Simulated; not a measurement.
Program: an electronic-structure code.

Input:

```yaml
crystal:
  periodic: [false, false, false]
  atoms:
    - { symbol: Ga, position_ang: [-0.809986, -0.121144, -0.411498] }
    - { symbol: O, position_ang: [-1.216352, -1.769472, 0.221185] }
    - { symbol: C, position_ang: [0.879633, 0.761575, 0.11398] }
    - { symbol: H, position_ang: [1.479664, 0.147255, 0.812826] }
    - { symbol: H, position_ang: [-1.948686, 0.407482, -1.360575] }
    - { symbol: H, position_ang: [-0.534909, -2.131288, 0.816273] }
    - { symbol: H, position_ang: [0.660333, 1.736087, 0.596454] }
    - { symbol: H, position_ang: [1.490203, 0.969605, -0.788644] }
basis:
  gaussian: { orbitals: def2-SVP }
hamiltonian:
  xc: pbe
neb:
  order_check: false
  images: 5
  f_tol: 0.03
  max_iterations: 8
  spring: 0.5
  final_atoms:
    - { symbol: Ga, position_ang: [-0.75048437, 0.38081699, -0.59219571] }
    - { symbol: O, position_ang: [-0.07735472, -1.60336541, 0.12573558] }
    - { symbol: C, position_ang: [0.73551738, 1.26094456, -0.01960566] }
    - { symbol: H, position_ang: [0.57877094, -1.1951767, 0.73527262] }
    - { symbol: H, position_ang: [-2.25681885, 0.03893696, -0.80130612] }
    - { symbol: H, position_ang: [-0.75394924, -1.98086131, 0.72154875] }
    - { symbol: H, position_ang: [0.81100848, 2.35518935, -0.13651041] }
    - { symbol: H, position_ang: [1.71321038, 0.74361554, -0.03293806] }
  initial_path: idpp
  relax_end_points: true
```

Run as:

```bash
$ dft run input.yaml --threads 2 --pin off --max-ram 3072MiB --backend cpu --events-out ev --progress --plain --runs-dir out
```

What happens when this is run?

The program refused the input.

```
Error: invalid value for `basis.gaussian`: such a run doesn't read neb.relax_end_points; remove what it names
```

Timing: the PBE/def2-SVP path search behind this (8 atoms in its input) lasted 0.02 s of wall time on 2 threads of Arm Neoverse V1. The host was shared, and the program was a development build.
